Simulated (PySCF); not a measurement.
C₆H₁₃N.
Z-matrix (Å and degrees, GFN2-xTB geometry), rows numbered from 1:
```
N 
C   1  1.4554
C   2  1.5286  1  109.17
C   3  1.5251  2  110.90  1   177.54
C   4  1.5257  3  110.55  2    57.89
C   5  1.5253  4  110.27  3   -57.70
C   6  1.5253  5  110.43  4    57.61
H   1  1.0155  2  109.96  3    61.80
H   1  1.0147  2  110.32  3  -179.75
H   2  1.0974  1  106.57  3   117.27
H   3  1.0930  2  109.00  1   -61.76
H   3  1.0906  2  108.95  1    55.64
H   4  1.0919  3  109.78  2   179.40
H   4  1.0924  3  109.31  2   -62.43
H   5  1.0927  4  109.41  3    62.62
H   5  1.0919  4  110.01  3  -179.11
H   6  1.0924  5  110.06  4   179.06
H   6  1.0927  5  109.31  4   -62.67
H   7  1.0942  2  108.99  1    59.16
H   7  1.0938  2  109.64  1   -58.69
```

Probes without a nucleus sit at each ring's centroid and 1 Å off its mean plane on both sides; NICS is minus the shielding there, NICSzz its component along the normal. Level: GIAO PBE0/pcSseg-1 (PySCF, non-relativistic, gas phase) on the GFN2-xTB geometry, one conformer.

Ring bond lengths (Å), with Mayer bond orders in brackets: C2–C3 1.529 (1.00), C3–C4 1.525 (1.04), C4–C5 1.526 (1.03), C5–C6 1.525 (1.04), C6–C7 1.525 (1.03), C7–C2 1.536 (0.99).

Problem. What do the NICS probes read (ppm)?

Solution. 
```json
{"ring": "C2–C3–C4–C5–C6–C7", "type": "6-membered carbocycle; formal bonds all single", "NICS(0)": "-3.0", "NICS(1), two faces": "-2.9 / -2.6", "NICS(1)zz, two faces": "1.9 / 2.7", "rms pucker (Å)": "0.24", "centre to ring atoms, mean (Å)": "1.47"}
```

Problem. What can be read from them?

Solution. 
- C2–C3–C4–C5–C6–C7: mean NICS(1)zz 2.3 ppm, near zero. C2, C3, C4, C5, C6, C7 have four or more neighbours, so the value isn't read as a sign of a π ring current.

Problem. What field does 14.1 T along the ring normal induce along that normal at the second NICS(1) probe listed for ring C2–C3–C4–C5–C6–C7, 1 Å off the ring?

Solution. NICSzz × B0 = 2.7 ppm × 14.1 T = 38 μT, along the applied field.

Problem. Give the inner angles of the rings and the Hirshfeld charges of the ring atoms.

Solution. 
- C2–C3–C4–C5–C6–C7: C2 109.7° (+0.017 e), C3 110.9° (-0.074 e), C4 110.5° (-0.068 e), C5 110.3° (-0.070 e), C6 110.4° (-0.070 e), C7 110.9° (-0.081 e); sum 662.7° against 720° for a flat convex ring.

Time and hardware: the PBE0/pcSseg-1 NMR shielding run behind this (20 atoms in its input) took 20 s (wall time) on one thread (processor not recorded).
